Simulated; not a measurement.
Ni2.25+, 25.75 electrons, occupied as [Ar] 3d(up 4, down 3.75) (fractional occupations, a model configuration).

Calculated with a radial shooting solver on a logarithmic mesh with Libxc functionals: scalar-relativistic Kohn-Sham, r2SCAN, spin-polarised, spherical densities, finite nucleus; meta-GGA in the generalised Kohn-Sham scheme; Fermi nuclear charge, rms radius 3.7757 fm.

Energy parts (hartree):
| part | energy |
|---|---|
| total | -1519.50461 |
| kinetic | 1540.68703 |
| electron-nucleus | -3624.32340 |
| Hartree | 627.03382 |
| exchange-correlation | -62.90206 |

Orbitals (lengths in bohr, moments of r in powers of bohr; r(max) is where P^2 peaks; r(90%) holds 90 % of the orbital's charge):
| orbital | occ. | eigenvalue (hartree) | r(90%) | <r^4> | <1/r> | r(max) |
|---|---|---|---|---|---|---|
| 1s up | 1 | -303.6713 | 0.0966 | 0.00003995 | 28.09 | 0.03540 |
| 1s down | 1 | -303.6714 | 0.0966 | 0.00003995 | 28.09 | 0.03540 |
| 2s up | 1 | -37.34531 | 0.379 | 0.008689 | 6.088 | 0.2043 |
| 2s down | 1 | -37.33851 | 0.378 | 0.008684 | 6.088 | 0.2043 |
| 2p up | 3 | -32.19206 | 0.352 | 0.006559 | 5.958 | 0.1649 |
| 2p down | 3 | -32.18691 | 0.352 | 0.006555 | 5.959 | 0.1649 |
| 3s up | 1 | -5.11969 | 1.11 | 0.6435 | 1.917 | 0.6389 |
| 3s down | 1 | -5.10595 | 1.11 | 0.6446 | 1.917 | 0.6390 |
| 3p up | 3 | -3.60586 | 1.20 | 0.8819 | 1.769 | 0.6474 |
| 3p down | 3 | -3.59224 | 1.20 | 0.8843 | 1.768 | 0.6475 |
| 3d up | 4 | -1.21233 | 1.62 | 3.231 | 1.407 | 0.6311 |
| 3d down | 3.75 | -1.19954 | 1.62 | 3.293 | 1.404 | 0.6317 |

The highest occupied level is 3d down at -32.641 eV. The electron density at the nucleus is 1.976e+04 e/bohr^3 (large components only). The density falls to 0.001 e/bohr^3 at r = 2.87 bohr.

The calculation behind this took 0.14 s of wall time on one thread (processor not recorded).
